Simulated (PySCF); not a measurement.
Precursor series Zn Cl-N(CH3)2. Gas-phase values, no solvent. One relaxed conformer stands for each flexible species; it need not be the lowest.

The HOMO from two functionals at the same geometries (TPSS-D3(BJ)/def2-SVP), both in PySCF: PBE-D3(BJ)/def2-TZVP and B3LYP-D3(BJ)/def2-TZVP. B3LYP has the VWN-RPA correlation part, as in Gaussian. 

```tsv
species	B3LYP-D3(BJ)/def2-TZVP (eV)
0 of 2 Cl replaced by N(CH3)2 ([Zn(Cl)2])	-8.86
1 of 2 Cl replaced by N(CH3)2 ([Zn(Cl)(N(CH3)2)])	-5.97
2 of 2 Cl replaced by N(CH3)2 ([Zn(N(CH3)2)2])	-5.53
```

Question: What does PBE-D3(BJ)/def2-TZVP give for each?

Answer: 
- 0 of 2 Cl replaced by N(CH3)2 ([Zn(Cl)2]): -7.74
- 1 of 2 Cl replaced by N(CH3)2 ([Zn(Cl)(N(CH3)2)]): -4.93
- 2 of 2 Cl replaced by N(CH3)2 ([Zn(N(CH3)2)2]): -4.50
Over these rows, drawn at random from the members with no instability flagged (it was tested for open shells, ions and some series alone), PBE minus B3LYP-D3(BJ): mean +1.06 eV, from +1.03 eV to +1.11 eV.
